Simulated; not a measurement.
Bh III, configuration [Rn] 5f14 6d4.5 7s0.5 (fractional occupations, a model configuration).

All-electron calculation, Dirac Kohn-Sham, LDA (Slater exchange, Perdew-Wang correlation), spin-unpolarised, spherical densities, point nucleus; open shells are shared between the two j in proportion to 2j + 1. Program: a radial shooting solver on a logarithmic mesh with Libxc functionals.

Energy parts (hartree):
total: -41863.7819
kinetic: 57824.7434
electron-nucleus: -114147.7984
Hartree: 15080.4997
exchange-correlation: -621.2266

Orbitals (lengths in bohr, moments of r in powers of bohr; <r^-3> diverges for s and p1/2; r(max) is where P^2 peaks):
| orbital | occ. | eigenvalue (hartree) | <r^-3> | r(max) | <r> |
|---|---|---|---|---|---|
| 1s1/2 | 2 | -6249.620 | - | 0.005889 | 0.01063 |
| 2s1/2 | 2 | -1242.625 | - | 0.03763 | 0.04376 |
| 2p1/2 | 2 | -1202.540 | - | 0.02536 | 0.03452 |
| 2p3/2 | 4 | -893.4264 | 62040 | 0.03653 | 0.04707 |
| 3s1/2 | 2 | -328.6650 | - | 0.1078 | 0.1154 |
| 3p1/2 | 2 | -310.7519 | - | 0.09871 | 0.1074 |
| 3p3/2 | 4 | -236.7652 | 16480 | 0.1205 | 0.1298 |
| 3d3/2 | 4 | -210.7442 | 2978 | 0.09142 | 0.1109 |
| 3d5/2 | 6 | -197.4391 | 2062 | 0.09686 | 0.1171 |
| 4s1/2 | 2 | -91.61045 | - | 0.2387 | 0.2481 |
| 4p1/2 | 2 | -83.26861 | - | 0.2337 | 0.2445 |
| 4p3/2 | 4 | -62.57550 | 4716 | 0.2742 | 0.2862 |
| 4d3/2 | 4 | -50.11368 | 826.6 | 0.2602 | 0.2782 |
| 4d5/2 | 6 | -46.63068 | 552.9 | 0.2709 | 0.2896 |
| 4f5/2 | 6 | -30.21474 | 147.9 | 0.2229 | 0.2697 |
| 4f7/2 | 8 | -29.21044 | 135.2 | 0.2274 | 0.2750 |
| 5s1/2 | 2 | -22.97927 | - | 0.4789 | 0.4957 |
| 5p1/2 | 2 | -19.41080 | - | 0.4861 | 0.5072 |
| 5p3/2 | 4 | -13.68896 | 1294 | 0.5642 | 0.5920 |
| 5d3/2 | 4 | -8.64888 | 200.5 | 0.5883 | 0.6345 |
| 5d5/2 | 6 | -7.82469 | 131.0 | 0.6114 | 0.6615 |
| 5f5/2 | 6 | -2.05061 | 23.12 | 0.6810 | 0.8216 |
| 5f7/2 | 8 | -1.90010 | 20.59 | 0.6952 | 0.8439 |
| 6s1/2 | 2 | -4.24989 | - | 0.9749 | 1.052 |
| 6p1/2 | 2 | -3.08185 | - | 1.038 | 1.144 |
| 6p3/2 | 4 | -2.05161 | 215.8 | 1.246 | 1.396 |
| 6d3/2 | 1.8 | -0.82654 | 18.31 | 1.577 | 1.920 |
| 6d5/2 | 2.7 | -0.75434 | 11.19 | 1.673 | 2.042 |
| 6f5/2 | 0 | -0.17010 | 0.1399 | 4.733 | 5.692 |
| 6f7/2 | 0 | -0.16923 | 0.1340 | 4.778 | 5.742 |
| 7s1/2 | 0.5 | -0.83912 | - | 2.311 | 2.580 |
| 7p1/2 | 0 | -0.59696 | - | 2.687 | 3.031 |
| 7p3/2 | 0 | -0.47296 | 27.73 | 3.251 | 3.615 |
| 7d3/2 | 0 | -0.24413 | 2.496 | 4.814 | 5.352 |
| 7d5/2 | 0 | -0.23385 | 1.666 | 5.038 | 5.572 |

The highest occupied level is 6d5/2 at -20.527 eV. The density falls to 0.001 e/bohr^3 at r = 3.99 bohr. Summed over all electrons, <r^2> = 60.57 bohr^2, which gives a Langevin (diamagnetic) susceptibility term of -48 x 10^-6 cm^3/mol.

Timing: the run behind this took 0.34 s of wall time on one thread (processor not recorded).
